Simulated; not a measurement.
Isolated molecules relaxed with PBE0-D4/def2-TZVP; ΔE leaves out vibrations. CCSD(T)/CBS is the MP2 limit (def2-TZVPP, def2-QZVPP) plus CCSD(T) − MP2 in def2-TZVPP, frozen cores. This one scheme is used for every species. DFT in def2-TZVPP. B3LYP here is the variant with VWN-RPA as its local correlation; programs differ in this. Elements past krypton have def2 core potentials. For In outer-core shells are correlated without core-valence functions, which leaves a few kJ/mol of doubt a bond. Each species was taken in one conformer, which may not be the lowest. Close contacts that the SMILES don't draw, and that count in the energies: In···S 2.82 Å in `CS[SiH]([SiH3])[CH2][InH2]`.

`CS[SiH]([SiH3])[CH2][InH2]` + H₂ → `CS[SiH2][SiH3]` + `[CH3][InH2]`  (hydrogenolysis of the Si–C bond)

CCSD(T)/CBS gives +10.1 kcal/mol.

Another level gave +3.6 kcal/mol. Which?
A. r2SCAN/def2-TZVPP
B. ωB97X-V/def2-TZVPP
C. PBE0/def2-TZVPP
D. B3LYP/def2-TZVPP

C. PBE0 3.6, r2SCAN 7.2, ωB97X-V 5.7, B3LYP -1.0 kcal/mol.

Largest T1 diagnostic among the species: 0.013.

The D4 term adds +7.2 kcal/mol with B3LYP and +4.1 kcal/mol with PBE0; it sums over pairs of atoms, weighted by their polarisabilities, and B3LYP, whose exchange is more repulsive, gets the larger term. In def2-TZVPP, CCSD(T) changes the Hartree–Fock value by +13.8 kcal/mol (the triples alone add +2.7 kcal/mol) and MP2 changes it by +17.0 kcal/mol.

CCSD(T)/CBS has its own doubt, a few kJ/mol and more with outer-core shells, so smaller differences from it don't rank the levels.

Wall times of runs on species here (2 to 7 atoms): CCSD(T)/def2-QZVPP single point, 0.15 s; PBE0-D4/def2-TZVP vibrational analysis (2 runs), 0.15 to 88 s each. They ran on 2 threads (processor not recorded). The program was a development build.
